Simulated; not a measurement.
Reactions of C$_{2}$H$_{8}$BFSi (`CB[SiH](C)F`).

Isolated molecules relaxed with PBE0-D4/def2-TZVP; ΔE leaves out vibrations. CCSD(T)/CBS adds triple-zeta CCSD(T) − MP2 to the extrapolated MP2 energy (def2 sets, frozen cores). This one scheme is used for every species. Elements past krypton have def2 core potentials. For Te outer-core shells are correlated without core-valence functions, which leaves a few kJ/mol of doubt a bond. One conformer a species, not always the lowest.

Question: Order these by ΔE at CCSD(T)/CBS, lowest first. (An estimate is asked.)
A. `CB[SiH](C)F` + H₂Te → `CB[TeH]` + `C[SiH2]F`
B. `CB[SiH](C)F` + SiH₄ → `C[SiH](F)B[SiH3]` + CH₄
C. `CB[SiH](C)F` → `BC` + `C[Si]F`
D. `CB[SiH](C)F` + `CCO` → `CCO[SiH](C)F` + `BC`
E. `CB[SiH](C)F` + H₂ → `BC` + `C[SiH2]F`

Answer: D (-143.1 kJ/mol), A (-108.8 kJ/mol), E (-43.8 kJ/mol), B (+10.2 kJ/mol), C (+171.0 kJ/mol).

Largest T1 diagnostic: 0.014, for `C[Si]F`.

Wall times of runs on species here: PBE0-D4/def2-TZVP vibrational analysis (10 runs), 0.15 s to 1.9 min each. They ran on 2 to 4 threads of various AMD EPYC, Arm Neoverse and Intel Xeon processors (where recorded). Some shared hosts; development build.
